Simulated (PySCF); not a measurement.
Field gradients at the hydrogen positions

Allyl acetate, C5H8O2.
Cartesian coordinates in Å at the PBE0-D3(BJ)/def2-SVP level; atoms count from 1:
```
atom  x, y, z in Å
C1     2.736    0.673   -0.293
C2     1.896   -0.188   -0.866
C3     0.963   -1.075   -0.106
O4    -0.400   -0.760   -0.399
C5    -0.962    0.207    0.344
C6    -2.362    0.507   -0.107
O7    -0.405    0.754    1.258
H8     2.779    0.789    0.794
H9     3.405    1.299   -0.889
H10    1.850   -0.269   -1.959
H11    1.136   -0.990    0.977
H12    1.081   -2.124   -0.414
H13   -3.043    0.404    0.750
H14   -2.680   -0.152   -0.923
H15   -2.410    1.556   -0.435
```

Level: PBE0/pcSseg-1 (PySCF, non-relativistic); Q(2H) = 0.00286 b; rigid geometry, the same for H and D, with no vibrational averaging.

Question: Rank these positions by the coupling χzz of a deuteron there, largest first.
A. H9 (vinylic hydrogen)
B. H15 (methyl hydrogen)
C. H11 (methylene hydrogen)

Answer: A (205 kHz), B (196 kHz), C (186 kHz).

Q: Tabulate Vzz, the asymmetry η and χzz = 234.96 MHz × Q × Vzz for every hydrogen position.

A: 
```json
{"atom": "H8", "bonded to": "C1", "bond length (Å)": "1.094", "Vzz (au)": "0.3016", "η": "0.06", "χzz (kHz)": "203"}
{"atom": "H9", "bonded to": "C1", "bond length (Å)": "1.093", "Vzz (au)": "0.3058", "η": "0.04", "χzz (kHz)": "205"}
{"atom": "H10", "bonded to": "C2", "bond length (Å)": "1.097", "Vzz (au)": "0.2976", "η": "0.07", "χzz (kHz)": "200"}
{"atom": "H11", "bonded to": "C3", "bond length (Å)": "1.100", "Vzz (au)": "0.2764", "η": "0.09", "χzz (kHz)": "186"}
{"atom": "H12", "bonded to": "C3", "bond length (Å)": "1.100", "Vzz (au)": "0.2818", "η": "0.06", "χzz (kHz)": "189"}
{"atom": "H13", "bonded to": "C6", "bond length (Å)": "1.099", "Vzz (au)": "0.2923", "η": "0.03", "χzz (kHz)": "196"}
{"atom": "H14", "bonded to": "C6", "bond length (Å)": "1.096", "Vzz (au)": "0.2952", "η": "0.03", "χzz (kHz)": "198"}
{"atom": "H15", "bonded to": "C6", "bond length (Å)": "1.100", "Vzz (au)": "0.2918", "η": "0.03", "χzz (kHz)": "196"}
```

Q: Give the 2H NMR doublet splittings at H11 for a magnetic field along the z, y and x axes of the gradient: 3χ/2, 3χ(1 + η)/4, 3χ(1 − η)/4.

A: With |χ| = 185.7 kHz and η = 0.090: 279, 152 and 127 kHz, to first order and without motion.

The structure is a single PBE0-D3(BJ)/def2-SVP conformer in the gas phase; no vibrational or solvent corrections. With so small a basis the couplings can be 20 % off.

Time and hardware: the PBE0/pcSseg-1 NMR shielding run behind this (15 atoms in its input) took 17 s of wall time on one thread (processor not recorded).
